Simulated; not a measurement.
# Molecular dynamics of CH₇AlF₂Si

Input:

```yaml
crystal:
  periodic: [false, false, false]
  atoms:
    - { symbol: Al, position_ang: [-0.9541, -0.7345, -0.7192] }
    - { symbol: Si, position_ang: [1.1135, -1.1048, 0.9874] }
    - { symbol: F, position_ang: [-0.8171, -1.2867, -2.273] }
    - { symbol: F, position_ang: [-2.4695, -0.5548, -0.0858] }
    - { symbol: H, position_ang: [0.2163, 0.3189, 0.1447] }
    - { symbol: C, position_ang: [-0.3499, 1.4585, -0.4143] }
    - { symbol: H, position_ang: [2.3608, -0.5888, 0.3825] }
    - { symbol: H, position_ang: [0.9446, -0.2988, 2.2156] }
    - { symbol: H, position_ang: [1.4662, -2.4437, 1.4731] }
    - { symbol: H, position_ang: [-1.0447, 1.895, 0.2962] }
    - { symbol: H, position_ang: [-0.8909, 1.1679, -1.3373] }
    - { symbol: H, position_ang: [0.4249, 2.1719, -0.6697] }
magnetization:
  spin_polarized: true
basis:
  gaussian: { orbitals: "6-31G" }
hamiltonian:
  xc: pbe
  dispersion: d4
md:
  timestep: 0.5
  n_steps: 150
  ensemble: nve
  temperature: 300.0
  initial_velocities: maxwell_boltzmann
  seed: 381828
```

Launched with:

```bash
$ dft run input.yaml --threads 1 --pin off --max-ram 2048MiB --backend cpu --events-out ev --progress --plain --runs-dir out
```

It starts from a rough guess of a transition structure, not a stationary point.

Output, in part (step lines, the closing report, with atoms numbered from 0):

```
md step     0: t =     0.00 fs  T =   300.0 K  F+E_penalty+E_count = -21043.05888155 eV  E_kin = 0.387780 eV  conserved = -21042.67110155 eV  (27 SCF iters)
md step     1: t =     0.50 fs  T =   311.3 K  F+E_penalty+E_count = -21043.07355702 eV  E_kin = 0.402388 eV  conserved = -21042.67116875 eV  (27 SCF iters)
md step     2: t =     1.00 fs  T =   351.5 K  F+E_penalty+E_count = -21043.12562603 eV  E_kin = 0.454344 eV  conserved = -21042.67128168 eV  (26 SCF iters)
[... lines left out ...]
Total energy: -21044.52340638 eV, -773.3719706943 hartree
Atom 0 at    -0.900235    -1.320983    -0.515120 Å, force    -1.175602     1.836842    -0.847082 eV/Å
Atom 1 at     1.008311    -1.425677     1.016509 Å, force     0.279081     0.107661    -0.937720 eV/Å
Atom 2 at    -0.665030    -1.256677    -2.297283 Å, force    -0.342917    -0.283443     1.467561 eV/Å
Atom 3 at    -2.404603    -0.401635     0.001176 Å, force     1.550452    -1.238753    -0.638924 eV/Å
Atom 4 at    -0.818603     3.770552    -1.151096 Å, force    -0.685324     1.993241    -0.745013 eV/Å
Atom 5 at    -0.453806     2.839318    -0.854827 Å, force    -0.660001    -3.186686     1.105186 eV/Å
Atom 6 at     2.164005    -0.789373     0.175574 Å, force    -0.488081    -0.311105     0.539620 eV/Å
Atom 7 at     0.651327    -0.610107     2.210762 Å, force     0.029810     0.185555     0.290129 eV/Å
Atom 8 at     1.331493    -2.837545     1.388824 Å, force     0.156831    -0.194893     0.115181 eV/Å
Atom 9 at     0.634332     2.747560    -1.087795 Å, force    -0.461473     0.063925     0.844967 eV/Å
Atom 10 at    -0.976399     2.033757    -1.456729 Å, force     0.341919     0.689522     0.179215 eV/Å
Atom 11 at    -0.871214     2.640450     0.219394 Å, force     1.455304     0.338136    -1.373121 eV/Å
Dipole moment:     0.414167    -0.371944     0.443466 e Å
```

The steps, from the saved trajectory:

```tsv
time (fs)	T (K)	potential energy less start (eV)	conserved less start (meV/atom)
0.0	300	0.000	0.00
2.5	626	-0.423	-0.10
5.0	1023	-0.948	-1.14
7.5	959	-0.860	-0.65
10.0	1115	-1.057	-0.21
12.5	914	-0.795	-0.08
15.0	1262	-1.246	-0.22
17.5	1337	-1.349	-0.73
20.0	1434	-1.476	-0.94
22.5	1286	-1.277	-0.22
25.0	1011	-0.919	-0.04
27.5	1372	-1.391	-0.46
30.0	1187	-1.143	0.31
32.5	1630	-1.728	-0.71
35.0	1456	-1.497	-0.31
37.5	1278	-1.264	-0.04
40.0	1540	-1.614	-0.87
42.5	1207	-1.173	-0.06
45.0	1384	-1.407	-0.46
47.5	1002	-0.909	-0.14
50.0	1078	-1.007	-0.12
52.5	1387	-1.413	-0.65
55.0	1395	-1.421	-0.46
57.5	1554	-1.629	-0.63
60.0	1098	-1.031	0.01
62.5	1313	-1.316	-0.54
65.0	1183	-1.144	-0.21
67.5	1239	-1.219	-0.37
70.0	1105	-1.045	-0.35
72.5	883	-0.754	0.04
75.0	1426	-1.464	-0.77
```

The run went to its last step. The conserved energy stayed within 1.2 meV per atom of its start (net change -0.77 meV per atom), so the integration is sound. The system heated up, since it started high on the potential surface and ran downhill. A run of 0.075 ps of so small a system gives no equilibrium averages. The orbitals stay closed-shell, which can raise the energy where a bond breaks towards radicals; this wasn't checked here. Limits of this set-up: no polarisation functions.

The step under study would form Al1–C6, Si2–H5 and break Al1–Si2, H5–C6. These pairs go: Al1–C6 2.30 → 4.20 Å, Si2–H5 1.88 → 5.92 Å, Al1–Si2 2.71 → 2.45 Å, H5–C6 1.39 → 1.04 Å. In the last frame they stand as before the step (other bonds may differ from the relaxed reactants and products). Also parted: Al1–H5 1.80 → 5.13 Å. It ends as AlF2H3Si + CH4. Pairs count as bonded within 1.25 times the sum of covalent radii (0.12 Å more for H–H).

Last frame:

```xyz
12
Properties=species:S:1:pos:R:3
Al -0.900 -1.321 -0.515
Si 1.008 -1.426 1.016
F -0.665 -1.257 -2.297
F -2.405 -0.402 0.001
H -0.819 3.771 -1.151
C -0.454 2.839 -0.855
H 2.164 -0.789 0.176
H 0.651 -0.610 2.211
H 1.331 -2.837 1.389
H 0.634 2.748 -1.088
H -0.976 2.034 -1.457
H -0.871 2.640 0.219
```

Time of the run: 12 min on 1 thread of Arm Neoverse V2, with other jobs on the host, peak memory 0.15 GiB.
